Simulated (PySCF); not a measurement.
C3H7FOSi.
Bonds: O1–C2 (double), C2–Si3, C2–C4, C4–C5, C5–F6. Hydrogens: H7, H8, H9 on Si3; H10, H11 on C4; H12, H13 on C5.

Method: PySCF 2.14.0, PBE0-D3(BJ)/def2-SVP geometry optimisation, gas phase; density fitting, grid level 1; the optimiser is geomeTRIC in internal coordinates, started from a GFN2-xTB structure with every atom displaced at random (about 0.01 Å).

Step 0: E = -15845.4802 eV
```
atom  x, y, z in Å  |  force x, y, z in eV/Å
O1      0.6824   -1.2166    1.7971   -0.267   0.736  -1.243
C2      0.5004   -0.6517    0.7204    0.595  -0.872   1.423
Si3     1.7639    0.6383    0.0631    0.428  -0.480   1.092
C4     -0.6831   -0.9468   -0.1323   -2.082   0.261   1.104
C5     -1.5733    0.2924   -0.3125    0.950   0.351   0.466
F6     -0.8980    1.2526   -1.0360    0.162   0.066  -0.153
H7      1.3589    1.9481    0.5497   -0.156   0.687   0.172
H8      3.0812    0.2643    0.6526    0.048   0.042  -0.034
H9      1.8049    0.5682   -1.3666    0.095   0.046  -1.222
H10    -1.3218   -1.7301    0.3509    0.497   0.263  -0.180
H11    -0.3866   -1.2906   -1.1014    0.387  -0.362  -1.061
H12    -2.4862    0.0802   -0.8446   -0.678  -0.427  -0.386
H13    -1.8382    0.7672    0.6519    0.022  -0.312   0.023
```

Step 1: E = -15845.6250 eV
```
atom  x, y, z in Å  |  force x, y, z in eV/Å
O1      0.5793   -1.0420    1.8297    0.068  -0.270   0.412
C2      0.4911   -0.6382    0.6980   -0.212   0.266  -0.360
Si3     1.8361    0.6127    0.0679   -0.042   0.019  -0.132
C4     -0.7300   -0.9571   -0.1530    0.201   0.071  -0.212
C5     -1.6020    0.2757   -0.2996   -0.207  -0.059  -0.058
F6     -0.9359    1.2534   -1.0047    0.031  -0.032   0.024
H7      1.4454    1.9580    0.5827    0.018  -0.014  -0.002
H8      3.1430    0.2141    0.6595    0.025  -0.032  -0.001
H9      1.9112    0.6361   -1.4239    0.054   0.017   0.036
H10    -1.2988   -1.7536    0.3472   -0.031  -0.051   0.043
H11    -0.4302   -1.2994   -1.1643   -0.020   0.046   0.200
H12    -2.5375    0.0338   -0.8388    0.128   0.023   0.057
H13    -1.8673    0.6820    0.6914   -0.012   0.017  -0.008
```

Question: Estimate the geometry and energy of step 2. (The exact step hangs on the optimiser's Hessian estimate; all steps are aligned on step 1, rigid shifts and turns removed.)

Answer: E = -15845.6350 eV, largest force 0.121 eV/Å
```
atom  x, y, z in Å  |  force x, y, z in eV/Å
O1      0.5786   -1.0542    1.8352    0.077   0.022  -0.027
C2      0.4841   -0.6172    0.7106   -0.109  -0.051  -0.013
Si3     1.8439    0.6139    0.0624   -0.021   0.006   0.033
C4     -0.7273   -0.9429   -0.1462    0.013   0.052   0.019
C5     -1.6232    0.2710   -0.3023   -0.031  -0.042  -0.019
F6     -0.9592    1.2582   -0.9952    0.024   0.030   0.001
H7      1.4887    1.9654    0.5838    0.010   0.008  -0.006
H8      3.1474    0.1836    0.6436    0.004  -0.015  -0.009
H9      1.9223    0.6433   -1.4275    0.004  -0.008   0.010
H10    -1.2875   -1.7518    0.3491    0.014  -0.001   0.005
H11    -0.4097   -1.2797   -1.1476    0.002   0.000   0.016
H12    -2.5401    0.0112   -0.8567    0.016   0.005  -0.008
H13    -1.9135    0.6746    0.6828   -0.003  -0.007  -0.004
```

The energy changes by -0.0100 eV. The first-order estimate −F·Δx gives -0.0172 eV and the mean of the old and new forces, exact on a quadratic surface, -0.0096 eV. The step makes an angle of 78° with the force vector and moves no atom by more than 0.048 Å.

What follows is the cost of the whole optimisation. Hardware: one thread of an Arm Neoverse V1, shared host with 32 logical CPUs at a one-minute load of 28. Cost: 75 s, 0.49 GiB resident at most.
